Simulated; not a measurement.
cis-WO2(acac)2 (C₁₀H₁₄O₆W), relaxed as a singlet with RKS PBE-D4/def2-SVP, starting from the GFN1-xTB geometry. Force threshold 0.03 eV/Å.

In the def2 sets W takes a core potential; there is no spin–orbit coupling. The relaxation made no stability test and no search for a lower SCF solution.

Start:

Cartesian coordinates in Å:
```
W 0.3027 1.5522 -0.2960
O 1.2052 2.6195 0.6676
O -0.2100 2.4648 -1.6325
O 0.6274 0.0130 1.1492
C 0.0989 -0.2153 2.2641
C 0.7906 -1.2073 3.1668
C -1.0905 0.3990 2.6997
C -1.7578 1.3108 1.8901
C -3.0526 1.9308 2.3431
O -1.3337 1.6720 0.7459
H 0.2085 -1.4309 4.0578
H 0.9813 -2.1229 2.6080
H 1.7541 -0.7880 3.4575
H -1.5012 0.1418 3.6663
H -3.3775 1.5436 3.3060
H -3.8172 1.7393 1.5903
H -2.9159 3.0105 2.4091
O 1.7936 0.6902 -1.1973
C 1.9782 -0.1836 -2.1037
C 3.3761 -0.2835 -2.6534
C 0.9712 -1.0146 -2.5806
C -0.3283 -0.9529 -2.0427
C -1.3941 -1.8750 -2.5824
O -0.6607 -0.1637 -1.1257
H 3.4702 -1.0758 -3.3925
H 3.6405 0.6730 -3.1051
H 4.0665 -0.4626 -1.8294
H 1.1930 -1.7316 -3.3590
H -0.9864 -2.6306 -3.2499
H -2.1234 -1.2704 -3.1224
H -1.9085 -2.3518 -1.7490
```

```
step  energy (eV)  largest force component (eV/Å)  SCF passes
   1  -24671.5477                           2.465          31
   2  -24672.0406                           0.680          29
   3  -24672.0740                           0.226          24
   4  -24672.0775                           0.122          25
   5  -24672.0795                           0.047          25
   6  -24672.0804                           0.040          24
   7  -24672.0827                           0.040          24
   8  -24672.0838                           0.104          24
   9  -24672.0846                           0.062          25
  10  -24672.0863                           0.024          24
  11  -24672.0871                           0.033          23
  12  -24672.0871                           0.102          24
  13  -24672.0878                           0.080          25
  14  -24672.0887                           0.057          26
  15  -24672.0889                           0.021          26
  16  -24672.0891                           0.017          24
  17  -24672.0892                           0.029          23
```

Force components are those of the run's own axes.

End:

```xyz
31

W     0.370    1.878   -0.357
O     1.412    2.938    0.531
O    -0.272    2.853   -1.636
O     0.785    0.216    1.082
C     0.112   -0.251    2.053
C     0.717   -1.415    2.799
C    -1.148    0.278    2.458
C    -1.759    1.372    1.840
C    -3.072    1.918    2.323
O    -1.269    2.009    0.815
H     0.053   -1.820    3.584
H     0.975   -2.216    2.076
H     1.671   -1.088    3.261
H    -1.662   -0.184    3.311
H    -3.465    1.367    3.196
H    -3.810    1.882    1.496
H    -2.946    2.989    2.586
O     1.857    0.974   -1.382
C     2.006   -0.115   -2.079
C     3.390   -0.296   -2.635
C     0.995   -1.052   -2.311
C    -0.338   -0.904   -1.831
C    -1.378   -1.948   -2.156
O    -0.723    0.087   -1.136
H     3.491   -1.224   -3.227
H     3.646    0.579   -3.268
H     4.121   -0.305   -1.800
H     1.243   -1.939   -2.909
H    -0.965   -2.820   -2.693
H    -2.173   -1.482   -2.774
H    -1.865   -2.282   -1.217
```

By distances, no bond broke or formed. The bond that changes most is W1–O24, from 2.14 to 2.24 Å (atoms count from 1).

The force fell under the threshold at step 10, but the optimiser went on and released 0.003 eV more. No frequencies were taken in this run, so the end may be a saddle point.

Hardware: 2 threads of AMD EPYC 7R13 on a shared host and a share (18 GiB) of an NVIDIA H100 80GB HBM3. Wall time 1.8 min.
